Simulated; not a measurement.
Start from `CN[SiH](N)N` and change one atom or group to get `CN[SiH](C)N`.

PBE0-D4/def2-TZVP geometries, multiplicity 1. Each molecule was computed in one conformer, which needn't be the lowest.

```
                               property  `CN[SiH](N)N`
    LUMO energy (B3LYP/def2-TZVPP) / eV           0.75
HOMO–LUMO gap (ωB97M-V/def2-TZVPP) / eV          11.32
      HOMO energy (PBE/def2-TZVPP) / eV          -5.15
    HOMO energy (B3LYP/def2-TZVPP) / eV          -6.30
   HOMO–LUMO gap (PBE0/def2-TZVPP) / eV           7.61
      LUMO energy (PBE/def2-TZVPP) / eV           0.29
```

(1) What does the change do to each property? (Estimate.)

## Answers

(1) The program gave:
```tsv
property	`CN[SiH](C)N`	shift
LUMO energy (B3LYP/def2-TZVPP) / eV	0.66	-0.09
HOMO–LUMO gap (ωB97M-V/def2-TZVPP) / eV	11.22	-0.10
HOMO energy (PBE/def2-TZVPP) / eV	-5.14	0.01
HOMO energy (B3LYP/def2-TZVPP) / eV	-6.28	0.02
HOMO–LUMO gap (PBE0/def2-TZVPP) / eV	7.50	-0.11
LUMO energy (PBE/def2-TZVPP) / eV	0.19	-0.10
```

B3LYP here is the variant with VWN-RPA as its local correlation; programs differ in this.

Positive LUMOs are unbound, so they and the gaps depend on the basis.

Wall-clock times of runs on species here (14 to 15 atoms): PBE0-D4/def2-TZVPP single point (2 runs), 3.5 to 3.7 s each; wB97M-V/def2-TZVPP single point (2 runs), 13 to 14 s each; PBE0-D4/def2-TZVP relaxation (2 runs), 34 to 35 s each. They ran on 4 threads of Arm Neoverse V1 or Arm Neoverse V2. The hosts were shared, and the program was a development build.
